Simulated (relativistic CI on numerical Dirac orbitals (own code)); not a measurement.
## Radial parameters of Ds38+

These numbers are calculated, not measured: Dirac-Coulomb-Breit CI, orbitals from a KLI potential per configuration, model QED (radiative potential, 1s self-energy scaled to tabulated hydrogen-like ionisation energies), unscaled Slater integrals (own radial code, finite nucleus).

Slater integrals F^k, G^k are unscaled and averaged over j, outside the closed core [Kr] 4d10 4f14; ζ comes from projecting the Hamiltonian with its Breit term on Σ l·s of the shell.

- 5s²5p⁶5d⁴: F^2(5d,5d) = 191860, F^4(5d,5d) = 133080, ζ(5d) = 115310 cm⁻¹; <r>(5d) = 0.5384, <r^2>(5d) = 0.3263 (bohr units).
- 5s²5p⁶5d³5f: F^2(5d,5d) = 191850, F^4(5d,5d) = 133070, ζ(5d) = 115510, F^2(5d,5f) = 184630, F^4(5d,5f) = 126770, G^1(5d,5f) = 226850, G^3(5d,5f) = 147020, G^5(5d,5f) = 108150, ζ(5f) = 21377 cm⁻¹; <r>(5d) = 0.5384, <r^2>(5d) = 0.3263, <r>(5f) = 0.5635, <r^2>(5f) = 0.3602 (bohr units).
- 5s²5p⁵5d⁵: ζ(5p) = 1.1821e+06, F^2(5d,5d) = 191940, F^4(5d,5d) = 133130, F^2(5p,5d) = 197260, G^1(5p,5d) = 241360, G^3(5p,5d) = 154730, ζ(5d) = 115710 cm⁻¹; <r>(5p) = 0.4958, <r^2>(5p) = 0.2761, <r>(5d) = 0.5381, <r^2>(5d) = 0.326 (bohr units).

(1) Give the Racah parameters of the d shell in 5s²5p⁶5d⁴.

Averages of the first 10 configurations, taken without configuration mixing, which lowers the lowest level and can move excited configurations by several eV; other configurations of the list can lie among them:

```tsv
Configuration	Parity	States	Average energy above the lowest level (eV)
5s²5p⁶5d⁴	even	210	88.3
5s²5p⁶5d³5f	odd	1680	311.7
5s²5p⁵5d⁵	odd	1512	350.2
5s²5p⁶5d³5g	even	2160	517.3
5s²5p⁶5d³6s	even	240	366.1
5s5p⁶5d⁵	even	504	612.1
5s²5p⁶5d²5f6s	odd	1260	590.8
5s²5p⁶5d³6p	odd	720	482.3
5s5p⁶5d⁴5f	odd	5880	834.2
5s²5p⁶5d²6s6p	odd	540	761.7
```

Answers

(1) B = F²/49 − 5F⁴/441 = 2407 cm⁻¹ and C = 35F⁴/441 = 10562 cm⁻¹.

Run time: the calculation behind this took 3.8 s (wall time) on one thread of Arm Neoverse N1. The host was shared, so the time is rough.
